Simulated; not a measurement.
Starting geometry of a relaxation: [W(O)2Cl2]+, multiplicity 4.

```xyz
5

W      0.1559    -0.0390     0.0588
O      1.3404    -0.5729    -0.9753
O      0.6449     0.2200     1.6417
Cl    -0.6255     1.8736    -0.7644
Cl    -1.5157    -1.4818     0.0393
```
Charge +1, spin multiplicity 4.

### Question
Where does a relaxation with B3LYP (VWN5)/def2-TZVP with def2 ECPs, unrestricted as run take it?

### Answer
After 12 energy evaluations the energy has fallen by 37.0 kcal/mol and the intended bonds are there, in a shape that is four-coordinate with largest angles of 122° and 121°, with a short Cl···Cl contact of 2.68 Å. The end point (Cs): minimum.

Final geometry:
```xyz
5

W      0.3468    -0.0581     0.1422
O      1.5368    -0.6199    -0.9095
O      1.0064     0.1748     1.8528
Cl    -1.1121     1.5157    -0.8417
Cl    -1.7779    -1.0126    -0.2437
```

At this level the state lies 69.8 kcal/mol above the end found at multiplicity 2. At the end point <S²> = 3.77. Spin–orbit coupling is left out, which matters for heavy atoms. Bonds are judged by distance (1.2 times the sum of covalent radii, 1.32 for bridging hydrogen, 1.5 where pieces are held stiffly; atoms across a flat four-ring of two O, N, S or halogen bridges, and doubly bridged s-block atoms, are not joined).
